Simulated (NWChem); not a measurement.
System: InNH3F3; SMILES of its parts N.[F][In]([F])[F]

NWChem printed, in part:

```
             Northwest Computational Chemistry Package (NWChem) 7.3.0
             --------------------------------------------------------

 C1  symmetry detected

                             Geometry "geometry" -> ""
                             -------------------------

 Output coordinates in angstroms (scale by  1.889725989 to convert to a.u.)

  No.       Tag          Charge          X              Y              Z
 ---- ---------------- ---------- -------------- -------------- --------------
    1 In                  49.0000    -0.00269043    -0.00353099     0.19958530
    2 F                    9.0000     0.70056041    -1.81527732     0.43173004
    3 F                    9.0000    -1.92427873     0.28611792     0.43283963
    4 F                    9.0000     1.20754293     1.50834620     0.48412217
    5 N                    7.0000     0.02621919     0.03404104    -2.08441891
    6 H                    1.0000     0.62783184     0.78765307    -2.42007753
    7 H                    1.0000    -0.91405183     0.18396500    -2.45304695
    8 H                    1.0000     0.38009547    -0.84956810    -2.45384950

 Effective nuclear repulsion energy (a.u.)     558.3116313599

                                 NWChem DFT Module
                                 -----------------

 Summary of "ao basis" -> "ao basis" (spherical)
 ------------------------------------------------------------------------------
       Tag                 Description            Shells   Functions and Types
 ---------------- ------------------------------  ------  ---------------------
 In                         def2-svp                10       26   4s4p2d
 F                          def2-svp                 6       14   3s2p1d
 N                          def2-svp                 6       14   3s2p1d
 H                          def2-svp                 3        5   2s1p

            General Information
            -------------------
          SCF calculation type: DFT
          Wavefunction type:  closed shell.
          No. of atoms     :     8
          No. of electrons :    58
           Alpha electrons :    29
            Beta electrons :    29
          Charge           :     0
          Spin multiplicity:     1
          Use of symmetry is: off; symmetry adaption is: off
          Maximum number of iterations: 150
          AO basis - number of functions:    97
                     number of shells:    43
          Convergence on energy requested:  1.00D-06
          Convergence on density requested:  1.00D-05
          Convergence on gradient requested:  5.00D-04

              XC Information
              --------------
                         B3LYP Method XC Potential
                     Hartree-Fock (Exact) Exchange  0.200
                        Slater Exchange Functional  0.800 local
                    Becke 1988 Exchange Functional  0.720 non-local
              Lee-Yang-Parr Correlation Functional  0.810
                  VWN I RPA Correlation Functional  0.190 local

             Grid Information
             ----------------
          Grid used for XC integration:  medium
          Radial quadrature: Mura-Knowles
          Angular quadrature: Lebedev.
          Tag              B.-S. Rad. Rad. Pts. Rad. Cut. Ang. Pts.
          ---              ---------- --------- --------- ---------
          In                  1.55      123           9.0       590
          F                   0.50       49          10.0       434
          N                   0.65       49           9.0       434
          H                   0.35       45          11.0       434
          Grid pruning is: on
          Number of quadrature shells:   454
          Spatial weights used:  Erf1

      Superposition of Atomic Density Guess
      -------------------------------------

 Sum of atomic energies:        -571.66985461

      Non-variational initial energy
      ------------------------------

 Total energy =    -543.168428
 1-e energy   =   -1410.670341
 2-e energy   =     574.801906
 HOMO         =      -0.448788
 LUMO         =      -0.110420

     ---------------------------------------------
      Total Density - Mulliken Population Analysis
     ---------------------------------------------

    Atom       Charge   Shell Charges
 -----------   ------   -------------------------------------------------------
    1 In  21    19.09   2.59 -0.60  0.44  0.12  3.24  2.75  0.36  0.09  9.75  0.36
    2 F    9     9.76   1.99  1.15  0.81  3.56  2.23  0.00
    3 F    9     9.76   1.99  1.15  0.81  3.56  2.23  0.00
    4 F    9     9.76   1.99  1.15  0.81  3.56  2.23  0.00
    5 N    7     7.39   1.99  0.99  0.42  2.41  1.57  0.01
    6 H    1     0.75   0.58  0.12  0.04
    7 H    1     0.75   0.58  0.12  0.04
    8 H    1     0.75   0.58  0.12  0.04

   convergence    iter        energy       DeltaE   RMS-Dens  Diis-err
 ---------------- ----- ----------------- --------- --------- ---------
 d= 0,ls=0.0,diis     1   -545.9202645729 -8.39D+02  2.65D-02  1.53D+00
 d= 0,ls=0.0,diis     2   -545.5346608744  3.86D-01  1.51D-02  6.48D+00
 d= 0,ls=0.0,diis     3   -546.1083299442 -5.74D-01  5.91D-04  4.85D-03
 d= 0,ls=0.0,diis     4   -546.1086099341 -2.80D-04  2.84D-04  1.32D-03
 d= 0,ls=0.0,diis     5   -546.1087139834 -1.04D-04  9.50D-05  3.33D-04
  Resetting Diis
 d= 0,ls=0.0,diis     6   -546.1087495219 -3.55D-05  1.64D-05  2.48D-06
 d= 0,ls=0.0,diis     7   -546.1087497515 -2.30D-07  3.55D-06  9.61D-08

         Total DFT energy =     -546.108749751538
      One electron energy =    -1414.969018815298
           Coulomb energy =      632.550324192626
    Exchange-Corr. energy =      -56.390062283536
 Nuclear repulsion energy =      292.700007154670

 Numeric. integr. density =       57.999988756589

                       DFT Final Molecular Orbital Analysis
                       ------------------------------------

 Vector   27  Occ=2.000000D+00  E=-3.420659D-01
              MO Center= -1.3D-02, -1.5D-02,  4.5D-01, r^2= 4.2D+00
   Bfn.  Coefficient  Atom+Function         Bfn.  Coefficient  Atom+Function
  ----- ------------  ---------------      ----- ------------  ---------------
    45     -0.379449  3 F  py                30      0.357659  2 F  px
    58     -0.297021  4 F  px                48      0.281855  3 F  py
    33     -0.265650  2 F  px                59      0.237584  4 F  py
    61      0.220782  4 F  px                62     -0.176608  4 F  py
    31      0.138176  2 F  py                34     -0.102770  2 F  py

 Vector   28  Occ=2.000000D+00  E=-3.406570D-01
              MO Center= -3.9D-01, -3.1D-02,  4.3D-01, r^2= 4.0D+00
   Bfn.  Coefficient  Atom+Function         Bfn.  Coefficient  Atom+Function
  ----- ------------  ---------------      ----- ------------  ---------------
    45      0.434733  3 F  py                59      0.318835  4 F  py
    31      0.310502  2 F  py                48     -0.301232  3 F  py
    62     -0.210132  4 F  py                17     -0.203967  1 In d -2
    34     -0.203574  2 F  py                30      0.161840  2 F  px
    33     -0.116505  2 F  px                15     -0.103674  1 In py

 Vector   29  Occ=2.000000D+00  E=-3.406534D-01
              MO Center=  3.9D-01,  2.7D-02,  4.4D-01, r^2= 4.0D+00
   Bfn.  Coefficient  Atom+Function         Bfn.  Coefficient  Atom+Function
  ----- ------------  ---------------      ----- ------------  ---------------
    30      0.397306  2 F  px                58      0.393726  4 F  px
    33     -0.271851  2 F  px                44      0.273165  3 F  px
    61     -0.268922  4 F  px                21      0.204986  1 In d  2
    47     -0.174239  3 F  px                59     -0.166030  4 F  py
    62      0.119779  4 F  py                14     -0.103705  1 In px

 Vector   30  Occ=0.000000D+00  E=-6.798769D-02
              MO Center= -2.8D-03, -3.8D-03,  2.1D-01, r^2= 4.3D+00
   Bfn.  Coefficient  Atom+Function         Bfn.  Coefficient  Atom+Function
  ----- ------------  ---------------      ----- ------------  ---------------
     4      0.715129  1 In s                 71     -0.516412  5 N  s
     3      0.506394  1 In s                  1     -0.361783  1 In s
    44      0.212958  3 F  px                31      0.200717  2 F  py
    84      0.196233  6 H  s                 89      0.196950  7 H  s
    94      0.196969  8 H  s                 47     -0.189204  3 F  px

 Vector   31  Occ=0.000000D+00  E=-1.013389D-02
              MO Center=  1.9D-02,  2.4D-02, -1.5D+00, r^2= 6.4D+00
   Bfn.  Coefficient  Atom+Function         Bfn.  Coefficient  Atom+Function
  ----- ------------  ---------------      ----- ------------  ---------------
    71      1.163586  5 N  s                 89     -0.550404  7 H  s
    94     -0.550537  8 H  s                 84     -0.547394  6 H  s
    16      0.388257  1 In pz                70      0.240459  5 N  s
     3      0.220980  1 In s                 77     -0.184293  5 N  pz
    13      0.169757  1 In pz                69      0.122306  5 N  s

 Vector   32  Occ=0.000000D+00  E= 5.458533D-02
              MO Center=  2.5D-02,  2.2D-02, -4.6D-01, r^2= 7.5D+00
   Bfn.  Coefficient  Atom+Function         Bfn.  Coefficient  Atom+Function
  ----- ------------  ---------------      ----- ------------  ---------------
    14      0.770221  1 In px                15     -0.497461  1 In py
    89     -0.499737  7 H  s                 94      0.446832  8 H  s
    43      0.263162  3 F  s                 75     -0.248942  5 N  px
    29     -0.233841  2 F  s                 72      0.184082  5 N  px
    76      0.161614  5 N  py                73     -0.119280  5 N  py

     ---------------------------------------------
      Total Density - Mulliken Population Analysis
     ---------------------------------------------

    Atom       Charge   Shell Charges
 -----------   ------   -------------------------------------------------------
    1 In  21    19.97   2.60 -0.60  0.68  0.02  3.23  2.78  0.76  0.20  9.70  0.60
    2 F    9     9.44   1.99  1.12  0.84  3.32  2.17  0.00
    3 F    9     9.44   1.99  1.12  0.84  3.32  2.17  0.00
    4 F    9     9.44   1.99  1.12  0.84  3.32  2.17  0.00
    5 N    7     7.21   1.99  1.00  0.39  2.46  1.35  0.01
    6 H    1     0.83   0.69  0.10  0.04
    7 H    1     0.83   0.69  0.10  0.04
    8 H    1     0.83   0.69  0.10  0.04

     -------------------------------------------
      Total Density - Lowdin Population Analysis
     -------------------------------------------

    Atom       Charge   Shell Charges
 -----------   ------   -------------------------------------------------------
    1 In  21    20.43   1.37  0.53  0.53  0.23  3.03  2.84  0.92  0.37  9.45  1.16
    2 F    9     9.32   1.98  1.03  0.81  3.21  2.30  0.00
    3 F    9     9.32   1.98  1.03  0.81  3.21  2.30  0.00
    4 F    9     9.32   1.98  1.03  0.81  3.21  2.30  0.00
    5 N    7     6.94   1.97  0.69  0.41  2.22  1.63  0.03
    6 H    1     0.89   0.58  0.19  0.12
    7 H    1     0.89   0.58  0.19  0.12
    8 H    1     0.89   0.58  0.19  0.12

     Multipole analysis of the density
     ---------------------------------

     L   x y z        total         alpha         beta         nuclear
     -   - - -        -----         -----         ----         -------
     0   0 0 0     -0.000000    -29.000000    -29.000000     58.000000

     1   1 0 0      0.029773     -0.056292     -0.056292      0.142357
     1   0 1 0      0.038390     -0.074221     -0.074221      0.186833
     1   0 0 1     -2.409826      4.075348      4.075348    -10.560523

     2   2 0 0    -38.110094   -112.340605   -112.340605    186.571116
     2   1 1 0      0.001560     -0.002589     -0.002589      0.006738
     2   1 0 1     -0.201041      0.107317      0.107317     -0.415675
     2   0 2 0    -38.110264   -112.356706   -112.356706    186.603148
     2   0 1 1     -0.261437      0.138930      0.138930     -0.539297
     2   0 0 2    -21.011808   -108.029465   -108.029465    195.047121

            General Information
            -------------------
          SCF calculation type: DFT
          Wavefunction type:  closed shell.
          No. of atoms     :     8
          No. of electrons :    58
           Alpha electrons :    29
            Beta electrons :    29
          Charge           :     0
          Spin multiplicity:     1
          Use of symmetry is: off; symmetry adaption is: off
          Maximum number of iterations: 150
          AO basis - number of functions:    97
                     number of shells:    43
          Convergence on energy requested:  1.00D-06
          Convergence on density requested:  1.00D-05
          Convergence on gradient requested:  5.00D-04

              XC Information
              --------------
                         B3LYP Method XC Potential
                     Hartree-Fock (Exact) Exchange  0.200
                        Slater Exchange Functional  0.800 local
                    Becke 1988 Exchange Functional  0.720 non-local
              Lee-Yang-Parr Correlation Functional  0.810
                  VWN I RPA Correlation Functional  0.190 local

             Grid Information
             ----------------
          Grid used for XC integration:  medium
          Radial quadrature: Mura-Knowles
          Angular quadrature: Lebedev.
          Tag              B.-S. Rad. Rad. Pts. Rad. Cut. Ang. Pts.
          ---              ---------- --------- --------- ---------
          In                  1.55      123           9.0       590
          F                   0.50       49          10.0       434
          N                   0.65       49           9.0       434
          H                   0.35       45          11.0       434
          Grid pruning is: on
          Number of quadrature shells:   454
          Spatial weights used:  Erf1

          Convergence Information
          -----------------------
          Convergence aids based upon iterative change in
          total energy or number of iterations.
          Levelshifting, if invoked, occurs when the
          HOMO/LUMO gap drops below (HL_TOL):  1.00D-02
          DIIS, if invoked, will attempt to extrapolate
          using up to (NFOCK): 10 stored Fock matrices.

                    Damping( 0%)  Levelshifting(0.5)       DIIS
                  --------------- ------------------- ---------------
          dE  on:    start            ASAP                start
          dE off:    2 iters        150 iters           150 iters

                            NWChem DFT Gradient Module
                            --------------------------

  charge          =   0.00
  wavefunction    = closed shell

                         DFT ENERGY GRADIENTS

    atom               coordinates                        gradient
                 x          y          z           x          y          z
   1 In     -0.005084  -0.006673   0.377162    0.000020   0.000029  -0.001696
   2 F       1.323867  -3.430377   0.815851   -0.001379   0.003554  -0.000534
   3 F      -3.636360   0.540684   0.817948    0.003777  -0.000565  -0.000531
   4 F       2.281925   2.850361   0.914858   -0.002377  -0.002966  -0.000652
   5 N       0.049547   0.064328  -3.938981   -0.000019  -0.000029   0.001612
   6 H       1.186430   1.488448  -4.573283   -0.001047  -0.001301   0.000572
   7 H      -1.727307   0.347643  -4.635587    0.001638  -0.000260   0.000612
   8 H       0.718276  -1.605451  -4.637103   -0.000612   0.001537   0.000616
```

Level: B3LYP/def2-SVP with def2 effective core potentials on In. All runs use the structure optimised with PBE0/def2-SVP. def2 effective core potentials on In; no spin-orbit coupling.

**Question.** Reconstruct the input file.

**Answer.** This is not unique; one that fits is the input that was run:
```
start job
memory heap 200 mb stack 900 mb global 1100 mb
geometry units angstroms noautoz
  In    -0.000454    -0.004785     0.209823
  F      1.578567    -1.138358     0.439132
  F     -1.768026    -0.812851     0.441176
  F      0.186926     1.922033     0.499063
  N      0.003131     0.048062    -2.074059
  H      0.095138     1.008776    -2.407374
  H     -0.866274    -0.339299    -2.443599
  H      0.782340    -0.497662    -2.444857
end
basis spherical
  * library def2-svp
end
ecp
  In library def2-ecp
end
dft
  xc b3lyp
  iterations 150
  mulliken
end
task dft gradient
```
